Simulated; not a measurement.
The xenon ion Xe4+, 50 electrons, occupied as [Kr] 4d10 5s2 5p1 6p1 (not the ground configuration). Method: scalar-relativistic Kohn-Sham, PBE, spin-unpolarised, spherical densities, finite nucleus; Fermi nuclear charge, rms radius 4.7859 fm; computed with a radial shooting solver on a logarithmic mesh with Libxc functionals.

Local quantities along the radius. ELF = 1/(1 + alpha^2) is the electron localisation function; alpha = (tau - tau_W)/tau_unif compares the Pauli kinetic energy density with that of the uniform gas; s = |grad rho|/(2 (3 pi^2)^(1/3) rho^(4/3)) is the reduced gradient; r v_xc is r times the local exchange-correlation potential (hartree bohr). tau is taken from the large components.

r (bohr)	ELF	alpha	s	r v_xc
0.001972	0.999	0.02488	0.6007	-0.1402
0.002652	0.999	0.02699	0.5566	-0.1672
0.003594	0.999	0.03078	0.5299	-0.2031
0.004831	0.999	0.03710	0.5201	-0.2463
0.006548	0.998	0.04849	0.5262	-0.2990
0.008803	0.995	0.06920	0.5489	-0.3565
0.01193	0.987	0.1128	0.5916	-0.4173
0.01604	0.958	0.2095	0.6521	-0.4710
0.02174	0.828	0.4562	0.7163	-0.5114
0.02923	0.508	0.9850	0.7041	-0.5342
0.03961	0.319	1.462	0.4963	-0.5594
0.05326	0.472	1.057	0.2949	-0.6712
0.07218	0.720	0.6229	0.3246	-0.8262
0.09704	0.708	0.6429	0.4627	-0.8991
0.1315	0.396	1.235	0.4876	-0.8809
0.1768	0.399	1.228	0.2433	-0.9669
0.2396	0.721	0.6216	0.2953	-1.186
0.3222	0.691	0.6681	0.5748	-1.167
0.4366	0.207	1.957	0.5906	-0.9309
0.5871	0.539	0.9244	0.1854	-1.143
0.7956	0.763	0.5576	0.4461	-1.281
1.07	0.507	0.9866	0.7757	-1.097
1.45	0.285	1.583	0.9083	-0.8948
1.949	0.420	1.174	1.262	-0.7717
2.642	0.022	6.619	1.795	-0.5925
3.552	0.074	3.546	0.7024	-0.6460
4.813	0.223	1.868	2.297	-0.5181
6.471	0.031	5.546	7.474	-0.3970
8.77	0.000	61.56	39.56	-0.1330

On this mesh the ELF has minima near r = 0.040, 0.15, 0.44, 1.4, 3.1 bohr, which separate the shells, and maxima near 0.083 (0.75), 0.28 (0.76), 0.80 (0.76), 1.9 (0.42), 4.8 (0.22).

Time and hardware: the run behind this took 0.17 s of wall time on one thread (processor not recorded).
